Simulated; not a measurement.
Computed with an electronic-structure code on PBE0-D4/def2-TZVP structures; ΔE is electronic, products minus reactants. CBS: MP2 limit from def2 TZ/QZ plus the TZ coupled-cluster correction, frozen cores. This one scheme is used for every species. Functionals use def2-TZVPP. One conformer a species, not always the lowest.

Reaction (formal exchange of groups at the Si–N bond): `BN([SiH3])[SiH2]C` + `C=[C](C)[AlH2]` → `C/[C]([AlH2])=C\[SiH3]` + `BN[SiH2]C`

CCSD(T)/CBS gives +48.8 kJ/mol.

(1) Another level gave +51.6 kJ/mol. Which?
A. r2SCAN/def2-TZVPP
B. SCS-MP2/def2-TZVPP
C. ωB97X-V/def2-TZVPP
D. PBE/def2-TZVPP

Largest T1 diagnostic among the species: 0.012.

Results:

(1) B. SCS-MP2/def2-TZVPP 51.6, r2SCAN 42.9, PBE 34.3, ωB97X-V 47.0 kJ/mol.

In def2-TZVPP, CCSD(T) changes the Hartree–Fock value by −6.7 kJ/mol (the triples alone add −1.2 kJ/mol) and MP2 changes it by −4.6 kJ/mol. The D4 term adds +3.7 kJ/mol with B3LYP and +2.0 kJ/mol with PBE0; it sums over pairs of atoms, weighted by their polarisabilities, and B3LYP, whose exchange is more repulsive, gets the larger term.

B3LYP here is the variant with VWN-RPA as its local correlation; programs differ in this.

CCSD(T)/CBS has its own doubt, a few kJ/mol and more with outer-core shells, so smaller differences from it don't rank the levels.

Wall times of runs on species here: CCSD(T)/def2-TZVPP single point (4 runs), 3.9 s to 12 min each. They ran on 2 to 4 threads of AMD EPYC 7R13 or Arm Neoverse V2 (where recorded), plus one NVIDIA H100 GPU for 2 of the runs. Some shared hosts and GPUs; development build.
